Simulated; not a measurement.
Reactions of C$_{2}$H$_{4}$BCl, SMILES `BC(=C)Cl`.

Calculated with an electronic-structure code (gas phase, PBE0-D4/def2-TZVP geometries, no zero-point term in ΔE). CBS: MP2 limit from def2 TZ/QZ plus the TZ coupled-cluster correction, frozen cores. This one scheme is used for every species. Double bonds are as drawn, so ΔE can hold a change between cis and trans. DFT in def2-TZVPP. For Ga, Ge, Se outer-core shells are correlated without core-valence functions, which leaves a few kJ/mol of doubt a bond. Scalar relativity is left out up to krypton. One conformer a species, not always the lowest. Close contacts that the SMILES don't draw, and that count in the energies: Ga···O 2.21 Å in `OC[CH2][GaH2]`; O···Ga 2.13 Å in `B[CH]([GaH2])CO`.

```tsv
reaction	PBE-D4 (kJ/mol)	CCSD/CBS(def2) (kJ/mol)	PBE0-D4 (kJ/mol)	ωB97M-V (kJ/mol)
`BC(=C)Cl` + NH₃ → `BN` + `C=CCl`	-121	-117	-120	-121
`BC(=C)Cl` + `C=C[NH][GeH3]` → `B[N]([GeH3])C=C` + `C=CCl`	-117	-121	-116	-119
`BC(=C)Cl` + H₂ → `BC=C` + HCl	-60	-78	-69	-71
`BC(=C)Cl` + `[OH][GaH][F]` → `[BH2][Ga]([OH])[F]` + `C=CCl`	28	23	28	30
`BC(=C)Cl` + `C/N=C/[SeH]` → `BC/N=C/[SeH]` + `C=CCl`	26	26	25	25
`BC(=C)Cl` + `BS` → `BSC(=C)Cl` + BH₃	76	82	79	82
`BC(=C)Cl` + `OC[CH2][GaH2]` → `B[CH]([GaH2])CO` + `C=CCl`	-40	-33	-38	-35
`BC(=C)Cl` + `COC#N` → `BCOC#N` + `C=CCl`	23	23	23	21
```

(1) Give the CCSD(T)/CBS values in the same order. (Best estimate.)

Largest T1 diagnostic: 0.015, for `BS`.

Answers

(1) The program gave: -116, -123, -72, 26, 27, 79, -35, 25 kJ/mol.

Wall times of runs on species here (2 to 13 atoms): PBE-D4/def2-TZVPP single point (20 runs), 0.1 to 9.5 s each on 2 to 4 threads, plus one NVIDIA H100 GPU for 2 of the runs; PBE0-D4/def2-TZVP vibrational analysis (16 runs), 0.15 s to 2.2 min each on 2 to 4 threads. They ran on various AMD EPYC, Arm Neoverse and Intel Xeon processors (where recorded). Some hosts and some GPUs were shared with other jobs. The program was a development build.
